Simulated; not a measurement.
Two isomers of C2H2F2Si: A = `C#C[SiH](F)F`, B = `F[Si]1(F)C=C1`.

Program: an electronic-structure code. Geometries: PBE0-D4/def2-TZVP. ΔE: electronic, gas phase. CCSD(T)/CBS is the MP2 limit (def2-TZVPP, def2-QZVPP) plus CCSD(T) − MP2 in def2-TZVPP, frozen cores. DFT in def2-TZVPP. B3LYP here is the variant with VWN-RPA as its local correlation; programs differ in this.

Task: Which is lower in electronic energy at CCSD(T)/CBS, and by how much? (An estimate is asked.)

Result: The calculation gave: A, by 48.3 kJ/mol.

Task: Give E(B) − E(A) in kJ/mol with r2SCAN-D4, BLYP-D4, CCSD/def2-TZVPP, B3LYP, PBE0-D4, ωB97M-V, CCSD(T)/def2-TZVPP. (An estimate is asked.)

Result: the program gave: r2SCAN-D4 28.8, BLYP-D4 53.1, CCSD/def2-TZVPP 50.2, B3LYP 49.0, PBE0-D4 19.6, ωB97M-V 35.2, CCSD(T)/def2-TZVPP 49.6. None reverses the order clearly.

Task: Does the order hold for the free energy at 298.15 K (harmonic terms from PBE0-D4)? (Estimate.)

Result: Computed: Yes: G(B) − G(A) = +61.1 kJ/mol.

Largest T1 diagnostic: 0.013.

From r2SCAN to r2SCAN0 (25 % exact exchange), in def2-TZVPP and without D4, E(B) − E(A) moves by −4.7 kJ/mol. Leaving LDA and LC-ωPBE aside and taking each functional with its dispersion term where it has one, the values, not all of them listed here, spread over 33.6 kJ/mol, from PBE0-D4 to B2PLYP. LDA lies −18.5 kJ/mol from PBE without D4.

Wall-clock times of runs on species here (7 atoms): BLYP-D4/def2-TZVPP single point (2 runs), 2.2 to 8 s each; LC-wPBE/def2-TZVPP single point, 11 s; MP2/def2-QZVPP single point (2 runs), 16 to 59 s each; PBE0-D4/def2-TZVP vibrational analysis (2 runs), 67 s to 6.1 min each. They ran on 2 threads of AMD EPYC (where recorded). Some hosts were shared, and the program was a development build.
